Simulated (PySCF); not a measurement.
Rn(46+): ionisation energy

Rn(46+) [Kr] 4d4 (5D) → Rn(47+) [Kr] 4d3 (4F), as a difference of total energies. Computed with PySCF 2.14 in an even-tempered Gaussian basis (18 s from 5.6 bohr⁻², ratio 2.5; 14 p from 7.3 bohr⁻², ratio 2.5; 8 d from 7.3 bohr⁻², ratio 2.5; 4 f from 32 bohr⁻², ratio 2.7; 3 g from 47 bohr⁻², ratio 2.7), with the spin-free X2C one-electron Hamiltonian (Gaussian nucleus). Correlated levels: outer shells: [Ar] 3d10 frozen; virtual orbitals above 40 to 60 times the deepest correlated orbital energy dropped. The calculations carry no spin-orbit coupling.

```
                method  ionisation energy (eV)
                   UHF                  2448.5
                   LDA                  2449.7
                   PBE                  2449.5
                  PBE0                  2449.7
                r2SCAN                  2449.6
    MP2 (outer shells)                  2448.6
SCS-MP2 (outer shells)                  2448.3
```

Spin-orbit coupling is strong in these open shells (close to jj coupling). The scalar numbers leave it out and a first-order estimate fails, so it can dominate the gap to the real levels.

Breit and QED terms and the two-electron picture change are absent.

For comparison: 2467 ± 4 eV (theoretical estimate listed by NIST; NIST Atomic Spectra Database, ionization energies).
